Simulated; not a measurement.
Reactions of `C[S][Sn][OH]`.

Program: an electronic-structure code. Geometries: PBE0-D4/def2-TZVP. ΔE: electronic, gas phase. CCSD(T)/CBS is the MP2 limit (def2-TZVPP, def2-QZVPP) plus CCSD(T) − MP2 in def2-TZVPP, frozen cores. This one scheme is used for every species. def2 core potentials past Kr. For Hf, Sn outer-core shells are correlated without core-valence functions, which leaves a few kJ/mol of doubt a bond. One conformer a species, not always the lowest.

(1) Order these by ΔE at CCSD(T)/CBS, lowest first. (An estimate is asked.)
A. `C[S][Sn][OH]` + `CC1=CC(C)=[O+][Sn-]([Cl])[O]1` → `CC1=CC(C)=[O+][Sn-]([OH])[O]1` + `C[S][Sn][Cl]`
B. `C[S][Sn][OH]` + CH₃SH → `C[S][Sn][S]C` + H₂O
C. `C[S][Sn][OH]` + `O[B-]1(F)OC(C(F)(F)F)=CC(C(F)(F)F)=[O+]1` → `[OH][Sn-]1[O]C(C(F)(F)F)=CC(C(F)(F)F)=[O+]1` + `CSB(O)F`
D. `C[S][Sn][OH]` + H₂S → `[OH][Sn][SH]` + CH₃SH
E. `C[S][Sn][OH]` + `[NH2][Hf]([OH])([OH])[OH]` → `C[O][Hf]([NH2])([OH])[OH]` + `[OH][Sn][SH]`
F. `C[S][Sn][OH]` + `CS[SiH3]` → `C[S][Sn][S]C` + `O[SiH3]`

Largest T1 diagnostic: 0.017, for `CC1=CC(C)=[O+][Sn-]([OH])[O]1`.

Answers

(1) F (-50.7 kJ/mol), B (-24.8 kJ/mol), C (-14.1 kJ/mol), D (-1.4 kJ/mol), A (+7.1 kJ/mol), E (+35.3 kJ/mol).

Wall-clock times of runs on species here: PBE0-D4/def2-TZVP vibrational analysis (11 runs), 0.8 s to 3 min each. They ran on 2 to 4 threads of various AMD EPYC, Arm Neoverse and Intel Xeon processors (where recorded), plus one NVIDIA H100 GPU for 2 of the runs. Some shared hosts and GPUs; development build.
